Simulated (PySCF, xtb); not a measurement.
C2H4BFO2, SMILES O[C@@H]1COB1F.

xtb with GFN2-xTB at its own geometry gives an orbital gap of 5.26 eV and a dipole moment of 1.64 D.

The structure is a stationary point at PBE0-D3(BJ)/def2-SVP. The structure was generated by enumeration; whether it is a known compound was not checked. The values are those of a single conformer.

What does PySCF with M06-2X/def2-TZVP give? (Estimate from the structure and the level; the computed values follow.)

gap 9.89 eV (levels -9.46 and 0.43 eV), dipole 1.18 D.
